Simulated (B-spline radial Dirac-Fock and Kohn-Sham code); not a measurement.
## Energy-loss ionisation edge M5 of Sg

System: neutral seaborgium in the configuration [Rn] 5f14 6d4 7s2 (predicted ground configuration). Method: the first Born approximation with generalised oscillator strengths from a Dirac-Hartree-Slater potential (longitudinal and transverse terms; continuum final states only, so no white lines or fine structure). Computed with a radial atomic solver. The edge is taken at 5292.6 eV (orbital energy of the model).

Input file task.json (cfg lists n, l and occupation; rrms is the nuclear radius in fm):

```json
{"items": [{
  "Z": 106,
  "q": 0,
  "cfg": [[1, 0, 2], [2, 0, 2], [2, 1, 6], [3, 0, 2], [3, 1, 6], [3, 2, 10], [4, 0, 2], [4, 1, 6], [4, 2, 10], [4, 3, 14], [5, 0, 2], [5, 1, 6], [5, 2, 10], [5, 3, 14], [6, 0, 2], [6, 1, 6], [6, 2, 4], [7, 0, 2]],
  "A": 269,
  "rrms": 5.9666,
  "do": "eels",
  "beams": [[60, 20], [60, 100], [80, 50], [100, 5], [100, 100], [120, 5], [120, 10], [200, 5], [200, 10], [200, 20], [300, 5], [300, 10], [300, 50], [300, 100]]
}]}
```

Launch: `python xray2_run.py task.json out`

Partial cross sections σ(β, Δ) in barn, integrated over a window Δ above the edge and up to the collection semi-angle β, for parallel illumination:

| E₀ (kV) | β (mrad) | Δ = 25 eV | Δ = 50 eV | Δ = 100 eV | Δ = 200 eV | Δ = 300 eV |
| --- | --- | --- | --- | --- | --- | --- |
| 60 | 20 | 0.562 | 1.77 | 4.44 | 9.57 | 14.2 |
| 60 | 100 | 5.77 | 18.0 | 45.3 | 98.9 | 149 |
| 80 | 50 | 3.00 | 9.47 | 23.8 | 51.7 | 77.4 |
| 100 | 5 | 0.0678 | 0.215 | 0.538 | 1.16 | 1.72 |
| 100 | 100 | 5.83 | 18.2 | 45.7 | 100 | 151 |
| 120 | 5 | 0.0834 | 0.264 | 0.663 | 1.42 | 2.11 |
| 120 | 10 | 0.319 | 1.01 | 2.53 | 5.45 | 8.09 |
| 200 | 5 | ? | ? | ? | ? | ? |
| 200 | 10 | 0.555 | 1.76 | 4.43 | 9.53 | 14.2 |
| 200 | 20 | 1.58 | 5.03 | 12.7 | 27.4 | 40.9 |
| 300 | 5 | 0.259 | 0.823 | 2.07 | 4.44 | 6.58 |
| 300 | 10 | 0.872 | 2.77 | 6.97 | 15.0 | 22.4 |
| 300 | 50 | 3.93 | 12.3 | 31.1 | 68.0 | 103 |
| 300 | 100 | 5.01 | 15.4 | 38.6 | 84.7 | 128 |

Q: Give the row for 200 kV and 5 mrad.

A: 0.152 b for 25 eV, 0.482 b for 50 eV, 1.21 b for 100 eV, 2.60 b for 200 eV, 3.85 b for 300 eV.
